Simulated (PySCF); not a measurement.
## Where the electron goes

C7H10NO (charge +1).
Atom-mapped SMILES: `[CH2:1]=[CH:2][CH2:3][c:4]1[cH:5][o:6][cH:7][n+:8]1[CH3:9]` (hydrogens: H10, H11 on C1; H12 on C2; H13, H14 on C3; H15 on C5; H16 on C7; H17, H18, H19 on C9)

Cartesian coordinates in Å at the PBE0-D3(BJ)/def2-SVP level; atoms count from 1:
```xyz
19
C7H10NO angstrom
C      2.194    0.901   -0.867
C      1.529   -0.047   -0.205
C      0.414    0.223    0.772
C     -0.834   -0.520    0.445
C     -1.440   -1.571    1.053
O     -2.543   -1.917    0.337
C     -2.624   -1.115   -0.683
N     -1.629   -0.256   -0.677
C     -1.406    0.804   -1.651
H      1.959    1.964   -0.750
H      3.021    0.647   -1.535
H      1.808   -1.099   -0.331
H      0.202    1.303    0.833
H      0.717   -0.091    1.784
H     -1.223   -2.149    1.948
H     -3.436   -1.200   -1.405
H     -0.387    0.714   -2.048
H     -1.526    1.779   -1.161
H     -2.138    0.707   -2.461
```

Computed with TDDFT wB97X-D/def2-SVPD, vertical, gas phase, core orbitals frozen in the response (PySCF 2.14.0, density-fitted response routines).

Frontier orbitals with the atoms that hold most of them (Löwdin shares over 4%, at most four atoms; ? is withheld):

```json
{"orbital": "LUMO+2", "ε (eV)": "-1.73", "atoms": "C1 18%, C2 16%, C7 10%, C4 10%"}
{"orbital": "LUMO+1", "ε (eV)": "-2.70", "atoms": "C4 26%, C5 24%, N8 10%, C1 7%"}
{"orbital": "LUMO", "ε (eV)": "?", "atoms": "?"}
{"orbital": "HOMO", "ε (eV)": "-13.33", "atoms": "?"}
{"orbital": "HOMO-1", "ε (eV)": "-14.41", "atoms": "C5 28%, C4 22%, C7 14%, C3 7%"}
{"orbital": "HOMO-2", "ε (eV)": "-15.77", "atoms": "C1 24%, C2 20%, H10 11%, H12 11%"}
{"orbital": "HOMO-3", "ε (eV)": "-16.61", "atoms": "N8 27%, O6 17%, C9 17%, H18 8%"}
```

Which atoms hold the HOMO, and with what shares?

C2 (bonded to 2 C and H) 38%; C1 (bonded to C and 2 H) 38%; C3 (bonded to 2 C and 2 H) 6%.

Give the leading atoms of the LUMO.

C7 (bonded to N, O and H) 36%; N8 (bonded to 3 C) 21%; O6 (bonded to 2 C) 21%; C5 (bonded to C, O and H) 8%. By element: carbon 43% or more, nitrogen 21%, oxygen 21%.

What is the LUMO energy, and the HOMO–LUMO gap?

ε(LUMO) = -4.09 eV; the gap is 9.25 eV (0.3398 hartree).

How does S1 compare with the orbital gap of 9.25 eV?

S1 is at 5.86 eV (f = 0.060), 3.38 eV below the gap, made of HOMO→LUMO (68%), HOMO-1→LUMO (29%). Without the coupling terms of the response equations the lowest excitation would equal the gap.

Next come S2 at 6.15 eV (f 0.071), HOMO-1→LUMO (66%), HOMO→LUMO (31%); S3 at 6.72 eV (f 0.156), HOMO→LUMO+1 (97%); S4 at 7.38 eV (f 0.117), HOMO-1→LUMO+1 (66%), HOMO-3→LUMO (17%); S5 at 7.69 eV (f 0.204), HOMO→LUMO+2 (60%), HOMO→LUMO+3 (26%).

One conformer stands for the species.

Run time: the TDDFT wB97X-D/def2-SVPD run behind this (19 atoms in its input) took 86 s (wall time) on one thread of Arm Neoverse V1, with a peak memory of 1.2 GiB. The host was shared with other jobs.
